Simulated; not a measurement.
The same group exchange along the group B, Al, In.

Gas-phase electronic energies from the program, PBE0-D4/def2-TZVP geometries. CBS: MP2 limit from def2 TZ/QZ plus the TZ coupled-cluster correction, frozen cores. This one scheme is used for every species. Functionals use def2-TZVPP. Elements past krypton have def2 core potentials. For In outer-core shells are correlated without core-valence functions, which leaves a few kJ/mol of doubt a bond. One conformer a species, not always the lowest.

| reaction | ωB97X-V (kcal/mol) | CCSD(T)/CBS(def2) (kcal/mol) |
| --- | --- | --- |
| `CCB(O)S` + `CCCOC` → `COB(O)S` + `CCCCC` | -35.1 | -36.3 |
| `C[CH2][Al]([OH])[SH]` + `CCCOC` → `C[O][Al]([OH])[SH]` + `CCCCC` | -37.3 | -39.0 |
| `C[CH2][In]([OH])[SH]` + `CCCOC` → `C[O][In]([OH])[SH]` + `CCCCC` | -14.7 | -15.6 |

Largest T1 diagnostic: 0.016, for `C[O][In]([OH])[SH]`.

Wall times of runs on species here: PBE0-D4/def2-TZVP vibrational analysis (4 runs), 91 s to 3.6 min each. They ran on 2 to 4 threads of AMD EPYC 7R13 or Arm Neoverse V1, plus one NVIDIA H100 GPU for one of the runs. Shared hosts and GPUs; development build.
